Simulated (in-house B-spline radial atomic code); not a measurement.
Rf⁴⁺. Computed with a B-spline radial atomic code. Model: all-electron spherical atom, spin shells full or empty, radial basis limit, no spin-orbit coupling, Breit or QED, empty-state partial waves extrapolated as (l+1/2)^-4, RPA, G0W0 and static COHSEX of the highest shell as one setting changes (uncorrelated shells keep exact exchange).

Without the two-electron picture change, core correlation of heavy ions comes too large.

Given: element Rf; charge 4; filled core Rn; hamiltonian one-electron scalar X2C; mean-field start PBE0; highest l of empty states 9; nuclear rms radius 5.9532 fm; highest mean-field shell 5f.

Shell: 5f 7 7 (electrons up and down).

| lowest nl shells left uncorrelated | RPA correlation energy (hartree) | G0W0 level (eV) | G0W0 minus most complete (meV) | COHSEX level (eV) | linearised minus solved G0W0 (meV) |
| --- | --- | --- | --- | --- | --- |
| 0 | -9.7068 | -65.374 | 0 | -70.411 | -22.2 |
| 1 | ? | ? | ? | ? | ? |
| 2 | -9.0983 | -65.374 | 0.1 | -70.411 | -22.2 |
| 3 | -8.4157 | -65.373 | 0.6 | -70.41 | -22.2 |
| 4 | -8.2067 | -65.372 | 2 | -70.408 | -22.1 |
| 5 | -7.5513 | -65.366 | 7.5 | -70.406 | -22.1 |
| 6 | -6.4403 | -65.366 | 7.7 | -70.453 | -22.1 |
| 7 | -6.2497 | -65.362 | 11.9 | -70.441 | -22.1 |
| 8 | -5.669 | -65.347 | 26.8 | -70.404 | -22 |
| 9 | -4.6442 | -65.318 | 55.8 | -70.339 | -21.8 |
| 10 | -3.1715 | -65.283 | 91.2 | -70.184 | -21.5 |
| 11 | ? | ? | ? | ? | ? |
| 12 | -2.5346 | -65.259 | 115.2 | -70.109 | -21.4 |
| 13 | -1.6516 | -65.751 | -377.6 | -70.777 | -25.7 |
| 14 | -1.474 | -65.798 | -424.3 | -70.684 | -26.7 |
| 15 | -0.86385 | -66.169 | -794.6 | -70.277 | -26.1 |

Task: What follows for lowest nl shells left uncorrelated = 11?

Result: RPA correlation energy -3.021 hartree; G0W0 level -65.269 eV; G0W0 minus most complete 104.9 meV; COHSEX level -70.159 eV; linearised minus solved G0W0 -21.4 meV.

Task: What follows for lowest nl shells left uncorrelated = 1?

Result: RPA correlation energy -9.3403 hartree; G0W0 level -65.374 eV; G0W0 minus most complete 0 meV; COHSEX level -70.411 eV; linearised minus solved G0W0 -22.2 meV.

Cost: 16 timed runs behind this took 0.8 to 4.6 s of wall time each (median 2.5 s), on one thread of Intel Xeon 6975P-C (Granite Rapids). The hosts were shared with other jobs.
